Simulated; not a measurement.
Reactions of `C=C[Si](O)(O)O`.

Computed with an electronic-structure code on PBE0-D4/def2-TZVP structures; ΔE is electronic, products minus reactants. CCSD(T)/CBS is the MP2 limit (def2-TZVPP, def2-QZVPP) plus CCSD(T) − MP2 in def2-TZVPP, frozen cores. This one scheme is used for every species. One conformer a species, not always the lowest.

Task: Order these by ΔE at CCSD(T)/CBS, lowest first. (Estimate.)
A. `C=C[Si](O)(O)O` → `CO[SiH](O)C=O`
B. `C=C[Si](O)(O)O` → `O=CC(O)[SiH2]O`
C. `C=C[Si](O)(O)O` → `O=C([SiH3])OCO`
D. `C=C[Si](O)(O)O` + ethylene → `C=C[Si](O)(O)C=C` + H₂O
E. `C=C[Si](O)(O)O` + `CO[SiH](C)O` → `CO[SiH](C)O[Si](O)(O)O` + ethylene
F. `C=C[Si](O)(O)O` + H–F → `C=C[Si](O)(O)F` + H₂O
G. `C=C[Si](O)(O)O` + NH₃ → `C=C[Si](N)(O)O` + H₂O
H. `C=C[Si](O)(O)O` → `O=C[SiH](O)CO`

Result: E (-134.0 kJ/mol), F (-44.8 kJ/mol), G (+47.7 kJ/mol), D (+108.2 kJ/mol), A (+253.2 kJ/mol), B (+347.5 kJ/mol), H (+375.2 kJ/mol), C (+458.4 kJ/mol).

Largest T1 diagnostic: 0.015, for `O=C([SiH3])OCO`.

Wall-clock times of runs on species here: PBE0-D4/def2-TZVP relaxation (14 runs), 0.76 s to 3.4 min each. They ran on 2 to 6 threads of various AMD EPYC, Arm Neoverse and Intel Xeon processors (where recorded), plus one NVIDIA H100 GPU for 4 of the runs. Some shared hosts and GPUs; development build.
